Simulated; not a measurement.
Correlation energies from several functionals, in hartree. Species: Th4+ [Rn]; Li [He] 2s1. Method: non-relativistic Kohn-Sham, r2SCAN, spin-polarised, spherical densities, point nucleus; meta-GGA in the generalised Kohn-Sham scheme; computed with a radial shooting solver on a logarithmic mesh with Libxc functionals. Every spin shell is full or empty, so the densities are truly spherical. Functionals are evaluated on that one density, not self-consistently.

functional     Th4+         Li
PW92        -9.2446   -0.15084
VWN5        -9.2810   -0.15152
PZ          -9.2562   -0.15021
Wigner      -4.6800   -0.10413
PBE         -5.4561  -0.051271
PBEsol      -6.0982  -0.064647
LYP         -4.7574  -0.053612
P86         -6.1325  -0.052489
PW91        -5.8555  -0.057393
TPSS        -5.4537  -0.049348
revTPSS     -5.4956  -0.052365
SCAN        -5.4735  -0.045841
r2SCAN      -5.4946  -0.045885
B95         -6.8357  -0.054137
Tao-Mo      -5.3402  -0.034685

Run times: of two timed runs behind this, the shorter needed 0.13 s of wall time and the longer 0.29 s, on one thread (processor not recorded).
